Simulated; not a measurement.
The iron ion Fe3+, configuration [Ne] 3s2 3p4 3d5 4f2 (not the ground configuration). All-electron calculation, Dirac Kohn-Sham, PBEsol, spin-unpolarised, spherical densities, point nucleus; open shells fill j = l - 1/2 first. Program: a radial shooting solver on a logarithmic mesh with Libxc functionals.

Spin-orbit splittings of the eigenvalues, e(l+1/2) - e(l-1/2), with zeta = 2 splitting/(2l+1) and mean radii in bohr:

2p: occ. 6; splitting (eV) 12.52; zeta (eV) 8.346; <r> j=l-1/2 0.2331; <r> j=l+1/2 0.2362
3p: occ. 4; splitting (eV) 1.718; zeta (eV) 1.145; <r> j=l-1/2 0.8067; <r> j=l+1/2 0.8142
3d: occ. 5; splitting (eV) 0.2221; zeta (eV) 0.08884; <r> j=l-1/2 0.8662; <r> j=l+1/2 0.8686
4p: occ. 0; splitting (eV) 0.2657; zeta (eV) 0.1772; <r> j=l-1/2 2.239; <r> j=l+1/2 2.256
4f: occ. 2; splitting (eV) 0.0008734; zeta (eV) 0.0002496; <r> j=l-1/2 3.719; <r> j=l+1/2 3.720

The calculation behind this took 0.15 s of wall time on one thread (processor not recorded).
